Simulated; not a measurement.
Values are calculated unless marked as measured or tabulated.
Task: Coherent X-ray form factor from a spherical all-electron density. Code: a radial shooting solver on a logarithmic mesh with Libxc functionals. Model: Dirac Kohn-Sham, AM05, spin-unpolarised, spherical densities, finite nucleus; Fermi nuclear charge, rms radius of each element as measured or else 0.836 A^(1/3) + 0.57 fm.

sin(theta)/lambda (1/angstrom),f0 (electrons)
0.05,102.728
0.1,99.379
0.15,94.905
0.2,90.056
0.25,85.196
0.3,80.467
0.4,71.693
0.5,64.124
0.6,57.821
0.8,48.270
1,41.449
1.25,35.121
1.5,30.118
2,22.301

The species is in the configuration that NIST lists as its ground one. Which atom or ion scatters so?

Result: The dubnium ion Db+, [Rn] 5f14 6d2 7s2. Extrapolating in s^2 from the first two rows gives f0(0) = 103.8, near the electron count 104; among species with that count, the fall with angle is slower the higher Z, and the table is that of Z = 105; from so few rows the species is fixed only to a neighbour or two.

Run time: the run behind this needed 0.23 s of wall time on one thread (processor not recorded).
